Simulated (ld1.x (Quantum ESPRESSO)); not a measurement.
## BP86 TM dataset for No (Z = 102), scalar-relativistic all-electron reference.

```
Element                 : nobelium
Generator               : ld1.x (Quantum ESPRESSO) 7.5
Type                    : norm-conserving Troullier–Martins (Kleinman–Bylander form)
Functional              : BP86
Relativity              : scalar-relativistic
Frozen core             : [Xe] 4f14 5d10
Valence charge          : 24
Reference configuration : 5f14 6s2 6p6 6d0 7s2 7p0
Partial waves           : 6s (bound): rc 1.45 bohr; 6p (bound): rc 2.40 bohr; 5f (bound): rc 1.10 bohr; 6d (bound, empty): rc 3.05 bohr
Local potential         : the d channel
Core correction         : Bessel-smoothed model core inside 1.05 bohr
```

Occupied shells without a wave of their own: 7s. They enter only through the test configuration that unscreens the potential, and ld1.x also counts them in the model core charge.

All-electron outer shells of the reference configuration (BP86, scalar-relativistic, ld1.x):

```json
{"shell": "5p", "level (eV)": "-302.51", "outermost node (bohr)": "0.35", "outermost maximum (bohr)": "0.59"}
{"shell": "5d", "level (eV)": "-146.63", "outermost node (bohr)": "0.36", "outermost maximum (bohr)": "0.65"}
{"shell": "6s", "level (eV)": "-64.14", "outermost node (bohr)": "0.64", "outermost maximum (bohr)": "1.09"}
{"shell": "6p", "level (eV)": "-25.73", "outermost node (bohr)": "0.73", "outermost maximum (bohr)": "1.35"}
{"shell": "5f", "level (eV)": "-5.89", "outermost node (bohr)": "0.36", "outermost maximum (bohr)": "0.79"}
{"shell": "7s", "level (eV)": "-4.30", "outermost node (bohr)": "1.45", "outermost maximum (bohr)": "3.08"}
{"shell": "7p", "level (eV)": "-0.85", "outermost node (bohr)": "1.95", "outermost maximum (bohr)": "4.95"}
{"shell": "6d", "level (eV)": "-0.37", "outermost node (bohr)": "0.88", "outermost maximum (bohr)": "2.52"}
```

(1) Is a potential produced?

## Answers

(1) No. ld1.x (Quantum ESPRESSO) 7.5 stopped with "run_pseudo: Errors in PS-KS equation": the pseudo-atom solver did not find the valence states with the expected number of nodes, which is the usual sign of a ghost state. Before that it printed "Warning: n=4, l=3 expected 0 nodes, found 1".

Timing: the calculation behind this lasted 1.1 s of wall time on one thread (processor not recorded).
